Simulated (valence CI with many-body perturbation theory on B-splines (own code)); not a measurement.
**Db LXXXV: input, log and results**

Computed by valence CI with perturbative core correlation (CI+MBPT): three valence electrons over a frozen Dirac-Fock core [Ar], radial functions for each j: 5 s, 5 p, 3 d, 3 f, with the one-electron correlation potential Σ1 (screened to all orders), the two-electron term Σ2, the three-electron term Σ3, Breit, model QED; selected single and double excitations, second order for the rest, scaled by the run's own slope (own B-spline code, finite nucleus).

Command, and the settings that its task file holds:

```sh
python run_cv.py task.json out
```

```
atom Db  Z=105  mass_number=268  rms_radius_fm=5.9599
core [Ar]
valence 3d3
avg = 1
basis = S
breit = 1
cap = 10000
capref = 1200
cscale = 1
de = 0.0
dress = 0
eps = 2e-08
extrap = 1
h = 0.27
hh = 1
l2 = 3
lcore = 6
maxit = 60
n2 = 5
natural = 0
nlev = 20
nno = [2, 2, 1, 1, 0]
nroot = 26
nsp = [3, 3, 2, 2, 0]
pt2 = 1
qed = 1
rpa = 1
s1 = 1
s2 = 1
s3 = 1
screen = 1
tol = 2e-05
whole = 1
```

It took 10 s on 1 thread of Arm Neoverse V1, on a shared host.

Log. The first blocks belong to the next ion, which gives the ionisation energy. Fields: 2J, parity (1 odd), roots, reference size, generating configurations, candidates as configurations/state functions, variational space P, stored matrix elements, Davidson steps; e2 is the range of second-order energies in hartree. The first line gives the box (bohr), its intervals, the orbitals and the steps of their self-consistent field. Window is the range of levels sought, series limit the energy at which the first omitted orbital would enter, core excitation an estimate of the first excitation out of the core, left out the lowest levels not solved, and shifts from estimates the range by which levels moved from their first estimate, all in cm⁻¹.

```
rmax 1.3 intervals 53 orbitals 27 references ['3d3', '3d2 4s', '3d2 4p'] scf 2 t 0.7
2J=4 par=0 roots 2 ref 42 generators 2 cand 115/115 P 142/142 nnz 0 it 0
2J=4 par=0 roots 2 ref 42 generators 2 cand 15/15 P 153/153 nnz 0 it 0
   second order: generators 3 cand 4/4 e2 -0.00000 -0.00000
2J=0 par=0 roots 2 ref 17 generators 2 cand 52/52 P 69/69 nnz 0 it 0
   second order: generators 2 cand 0/0 e2 -0.00000 -0.00000
reference levels 433, estimated 7, window 3016559 1/cm; series limit 64849817, core excitation 3770699
2J=3 par=0 roots 2 ref 32 generators 2 cand 201/454 P 268/625 nnz 0 it 0
2J=3 par=0 roots 2 ref 32 generators 3 cand 115/240 P 320/760 nnz 0 it 0
   second order: generators 4 cand 63/105 e2 -0.00000 -0.00000
2J=5 par=0 roots 2 ref 34 generators 2 cand 207/495 P 250/663 nnz 0 it 0
2J=5 par=0 roots 2 ref 34 generators 3 cand 132/310 P 307/828 nnz 0 it 0
   second order: generators 3 cand 75/145 e2 -0.00000 -0.00000
2J=9 par=0 roots 1 ref 18 generators 1 cand 150/322 P 187/420 nnz 0 it 0
2J=9 par=0 roots 1 ref 18 generators 2 cand 96/190 P 227/527 nnz 0 it 0
   second order: generators 2 cand 56/83 e2 -0.00000 -0.00000
2J=7 par=0 roots 1 ref 25 generators 2 cand 199/489 P 227/563 nnz 0 it 0
2J=7 par=0 roots 1 ref 25 generators 2 cand 119/279 P 280/724 nnz 0 it 0
   second order: generators 2 cand 66/118 e2 -0.00000 -0.00000
2J=1 par=0 roots 1 ref 19 generators 1 cand 164/250 P 240/372 nnz 0 it 0
2J=1 par=0 roots 1 ref 19 generators 1 cand 96/135 P 278/440 nnz 0 it 0
   second order: generators 2 cand 58/67 e2 -0.00000 -0.00000
left out: unestimated 5995795, estimated none, shifts from estimates -7 to 0
operators 0.9
```

The Davidson iterations converged. The settings are bad on purpose, so the numbers may not be properties of the ion.

The last digits are not significant, and no measured levels were compared; by estimate large intervals hold to a few tenths of a per cent, small ones and those within an open d or f shell to about a per cent. The list stops below the first excitations out of the core. Only levels of the ground parity were solved; by the run's estimate the other parity begins above the list, which can be wrong where configurations are misplaced.

| Item | Value |
| --- | --- |
| Valence energy | -1375.751 hartree |
| Ionisation energy | 12250 eV (NIST: 12250 ± 200 eV (theoretical)) |
| Reference configurations for the orbitals | 3d3, 3d2 4s, 3d2 4p |
| Radial orbitals | 27 |
| Box radius | 1.348 bohr |
| Largest variational space | 828 |
| Lowest levels | (3d3/2^3) J=3/2 0.00, (3d3/2^2 3d5/2) J=5/2 365.65 eV |

Levels are named by their leading jj configuration (3d3/2^4 stands for four electrons in 3d with j = 3/2), which in mixed levels can hold well under half, so a name can repeat and another be missing.
